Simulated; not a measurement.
A set of 12 reactions (ligand exchange), with CCSD(T)/CBS values in kJ/mol:

```csv
reaction,ΔE
`CN(C)B(Cl)Cl` + CH₃OH → `COB(Cl)Cl` + `CNC`,3.7
`[F][Ge]([F])([F])[O][SiH3]` + `[OH][Sn][OH]` → `[OH][Sn][O][SiH3]` + `[OH][Ge]([F])([F])[F]`,-7.5
`CCBCF` + CH₃NH₂ → `CCBNC` + `CF`,-147.1
`C[SiH2][CH2][GaH][SiH3]` + `[SiH3]P` → `[SiH3][PH][GaH][SiH3]` + `C[SiH2]C`,-62.8
`[F][Ge]([F])([F])[O][SiH3]` + CH₃OH → `C[O][Ge]([F])([F])[F]` + `O[SiH3]`,12.4
`C[SiH2][SiH](Cl)Cl` + `CBO` → `CBO[SiH2]C` + `Cl[SiH2]Cl`,-87.7
`F[SiH]([GaH2])[SeH]` + NH₃ → `N[SiH](F)[SeH]` + `[GaH3]`,-47.5
`[BH2][Al]([CH3])[SiH2]F` + NH₃ → `[BH2][Al]([CH3])[NH2]` + `F[SiH3]`,-100.4
`BN(C=C)[SiH2]C` + `CBN` → `CBN[SiH2]C` + `BNC=C`,-6.0
`O[SiH2][O][ZnH]` + `OCF` → `FC[O][ZnH]` + `O[SiH2]O`,13.0
`F[SiH2]C[SiH](F)F` + `[AlH2][SH]` → `F[SiH2][S][AlH2]` + `C[SiH](F)F`,-62.5
`COC(F)(F)[SiH3]` + `OB(Cl)CF` → `FCB(Cl)O[SiH3]` + `COC(F)F`,-124.5
```

Computed with an electronic-structure code on PBE0-D4/def2-TZVP structures; ΔE is electronic, products minus reactants. CCSD(T)/CBS adds triple-zeta CCSD(T) − MP2 to the extrapolated MP2 energy (def2 sets, frozen cores). This one scheme is used for every species. Functionals use def2-TZVPP. B3LYP here is the variant with VWN-RPA as its local correlation; programs differ in this. def2 core potentials past Kr. For Ga, Ge, Se, Sn outer-core shells are correlated without core-valence functions, which leaves a few kJ/mol of doubt a bond. Scalar relativity is left out up to krypton. Each species was taken in one conformer, which may not be the lowest.

Q: Give the mean, mean absolute and largest difference (level minus CCSD(T)/CBS, kJ/mol) for: PBE-D4, r2SCAN-D4, PBE0-D4, B3LYP-D4, ωB97X-V, B2PLYP, PBE, HF/def2-TZVPP, MP2/def2-TZVPP, CCSD/def2-TZVPP, CCSD(T)/def2-TZVPP, HF/def2-QZVPP, HF/CBS(def2), CCSD/CBS(def2). (Estimate.)

A: the program gave:
```csv
level,mean,mean absolute,largest
PBE-D4,5.8,10.0,28.1
r2SCAN-D4,-0.3,4.3,6.9
PBE0-D4,3.3,6.2,19.3
B3LYP-D4,-0.3,2.4,-5.8
ωB97X-V,-0.2,3.2,-6.8
B2PLYP,-3.2,3.2,-8.1
PBE,4.5,10.5,23.9
HF/def2-TZVPP,-9.5,12.7,-29.4
MP2/def2-TZVPP,-3.1,3.9,-10.9
CCSD/def2-TZVPP,-1.5,2.9,-6.4
CCSD(T)/def2-TZVPP,-0.6,1.4,3.3
HF/def2-QZVPP,-9.8,13.6,-32.0
HF/CBS(def2),-9.9,13.7,-32.3
CCSD/CBS(def2),-0.9,2.1,-4.3
```

The largest T1 diagnostic in the set is 0.018, for `[OH][Sn][OH]` (customary mark 0.02).

CCSD(T)/CBS is a level of theory with its own doubt, and the functionals carry their triple-zeta basis error, so these figures describe this set and don't rank the functionals.

Wall-clock times of runs on species here (4 to 16 atoms): PBE-D4/def2-TZVPP single point (45 runs), 0.65 to 17 s each on 2 to 4 threads, plus one NVIDIA H100 GPU for one of the runs; B3LYP-D4/def2-TZVPP single point (45 runs), 0.8 to 26 s each on 2 to 4 threads, plus one NVIDIA H100 GPU for one of the runs; MP2/def2-QZVPP single point (36 runs), 4.3 s to 1.8 min each on 2 to 4 threads, plus one NVIDIA H100 GPU for 2 of the runs; PBE0-D4/def2-TZVP vibrational analysis (41 runs), 7.5 s to 5.8 min each on 2 to 4 threads, plus one NVIDIA H100 GPU for 2 of the runs. They ran on various AMD EPYC, Arm Neoverse and Intel Xeon processors (where recorded). Some hosts and some GPUs were shared with other jobs. The program was a development build.
